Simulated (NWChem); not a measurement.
```tsv
	SMILES	formula	geometry optimised at
A	N1=CN=C2N=CN=C3N=CN=C1N32	C6H3N7	B3LYP/6-31G* (spherical d)
B	N[SiH2][SiH2]O	Si2NH7O	PBE-D3(BJ)/def2-SVP
C	[F][Ag]	AgF	PBE0-D3(BJ)/def2-TZVP
D	FC[SiH2]Cl	CH4ClFSi	PBE0/def2-SVP
```

Question: Rank by dipole moment, lowest first, as NWChem gives it at B3LYP/def2-SVP; def2 core potentials past Kr. Flexible species stand in one conformer each, which need not be the lowest.

Answer: A (0.00 D), B (1.39 D), D (2.18 D), C (5.11 D)
